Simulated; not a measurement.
Program: an electronic-structure code.

The input (input.yaml):

```yaml
crystal:
  lattice:
    - [0.0, 5.43, 5.43]
    - [5.43, 0.0, 5.43]
    - [5.43, 5.43, 0.0]
  atoms:
    - { symbol: Si, position: [-0.00332182, 0.01939075, -0.03563082] }
    - { symbol: Si, position: [0.12652412, 0.06921292, 0.15221527] }
    - { symbol: Si, position: [-0.00332699, 0.01936856, 0.51974619] }
    - { symbol: Si, position: [0.17181027, 0.10920557, 0.60954786] }
    - { symbol: Si, position: [0.02659905, 0.49094441, -0.00856834] }
    - { symbol: Si, position: [0.12652815, 0.65185653, 0.15222048] }
    - { symbol: Si, position: [-0.00333091, 0.46400257, 0.51975397] }
    - { symbol: Si, position: [0.12658459, 0.65183097, 0.56953864] }
    - { symbol: Si, position: [0.50057135, -0.00753575, 0.00354379] }
    - { symbol: Si, position: [0.6259993, 0.13057327, 0.11271053] }
    - { symbol: Si, position: [0.54610593, -0.01556939, 0.48479331] }
    - { symbol: Si, position: [0.62602123, 0.13055912, 0.63083296] }
    - { symbol: Si, position: [0.50060352, 0.50327989, 0.00358238] }
    - { symbol: Si, position: [0.64752421, 0.61737784, 0.11767099] }
    - { symbol: Si, position: [0.50057107, 0.50325091, 0.49274408] }
    - { symbol: Si, position: [0.62601244, 0.61234517, 0.63088478] }
    - { symbol: "N", position: [0.10477399, 0.79826396, 0.29855443] }
magnetization:
  spin_polarized: true
basis:
  ecutwfc: 420.0
kpoints:
  mp_grid: { grid: [2, 2, 2] }
hamiltonian:
  xc: pbe
  dispersion: d3bj
scf:
  occupations: { method: gaussian, width: 0.05 }
  lower_state_search: "off"
  max_iter: 92
neb:
  images: 0
  f_tol: 0.05
  max_iterations: 8
  order_check: false
  spring: 100.0
  optimiser: fire
  final_atoms:
    - { symbol: Si, position: [0.02328142, -0.02393734, -0.01643781] }
    - { symbol: Si, position: [0.08469209, 0.13683237, 0.13250024] }
    - { symbol: Si, position: [-0.01672047, 0.01182657, 0.50549466] }
    - { symbol: Si, position: [0.11790873, 0.14216372, 0.61422455] }
    - { symbol: Si, position: [-0.0205045, 0.51066239, 0.00956352] }
    - { symbol: Si, position: [0.12290945, 0.60932971, 0.14156688] }
    - { symbol: Si, position: [-0.0207958, 0.51616027, 0.51444619] }
    - { symbol: Si, position: [0.11188786, 0.63777439, 0.63563409] }
    - { symbol: Si, position: [0.45814379, 0.02271865, -0.00229139] }
    - { symbol: Si, position: [0.66328597, 0.02714225, 0.12838628] }
    - { symbol: Si, position: [0.48845219, 0.05200924, 0.489158] }
    - { symbol: Si, position: [0.61090801, 0.15615352, 0.63291259] }
    - { symbol: Si, position: [0.48751487, 0.50004328, 0.04912926] }
    - { symbol: Si, position: [0.60533809, 0.65523763, 0.1445707] }
    - { symbol: Si, position: [0.48571971, 0.53129302, 0.51908789] }
    - { symbol: Si, position: [0.60563501, 0.65065521, 0.65560709] }
    - { symbol: "N", position: [0.57441726, 0.23438907, 0.21649993] }
```

Launched with:

```bash
$ dft run input.yaml --threads 2 --pin off --max-ram 5120MiB --backend cpu --events-out ev --progress --plain --runs-dir out
```

**Question.** Does this input run?

**Answer.** The input was rejected before any iteration.

```
Error: invalid value for `neb.images`: must be ≥ 1; got 0
```

Timing: the PBE-D3(BJ) path search behind this (17 atoms in its input) lasted 0.05 s of wall time on 2 threads of AMD EPYC 7B13 (Zen 3). The host was shared with other jobs. The program was a development build.
